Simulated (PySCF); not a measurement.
Someone meant to run CASSCF(7,8)/STO-3G in PySCF on C2H6S, charge +1, doublet, geometry from GFN2-xTB (a state made from the parent by changing its charge; the spin is typed, not shown lowest).

Input for PySCF:
```python
from pyscf import gto, scf, mcscf
import numpy

mol = gto.Mole()
mol.atom = '''
    C    -1.44209683    0.84032721   -0.04070769
    C    -0.62442104   -0.39934095   -0.26210605
    S     1.12052965   -0.31877885    0.13867619
    H    -2.47537234    0.64831189   -0.32425934
    H    -1.08241087    1.67905353   -0.63779133
    H    -1.43522247    1.15312254    1.00402028
    H    -1.02072917   -1.25515785    0.30625628
    H    -0.67367029   -0.73780235   -1.30878501
    H     1.15803803    0.96701621    0.55862258
'''
mol.basis = 'sto-3g'
mol.charge = 1
mol.spin = 1
mol.verbose = 3
mol.build()

mf = scf.ROHF(mol)
mf.kernel()
mc = mcscf.CASSCF(mf, 7, 8)
mc.fix_spin_(ss=0.75)
mc.kernel()
occ = numpy.linalg.eigvalsh(mc.fcisolver.make_rdm1(mc.ci, mc.ncas, mc.nelecas))[::-1]
ss = mc.fcisolver.spin_square(mc.ci, mc.ncas, mc.nelecas)[0]
print('natural occupations', occ.round(4), ' <S^2>', round(ss, 4))
```

What the program printed (banner, timings and long lists left out):

```
converged SCF energy = -471.256166115352
Traceback (most recent call last):
  File "input.py", line 26, in <module>
  File "site-packages/pyscf/mcscf/mc1step.py", line 870, in kernel
  File "site-packages/pyscf/mcscf/casci.py", line 875, in check_sanity
  File "site-packages/pyscf/mcscf/casci.py", line 825, in ncore
AssertionError
```

Task: Why isn't this the intended calculation, and what should change?

Result: The numbers of orbitals and electrons are swapped; PySCF takes orbitals first. The run stops with an error: `AssertionError`. Mend: CASSCF(mf, 8, 7).
```diff
 mf.kernel()
-mc = mcscf.CASSCF(mf, 7, 8)
+mc = mcscf.CASSCF(mf, 8, 7)
 mc.fix_spin_(ss=0.75)
```
The mended run converges to -471.31683 Eh.
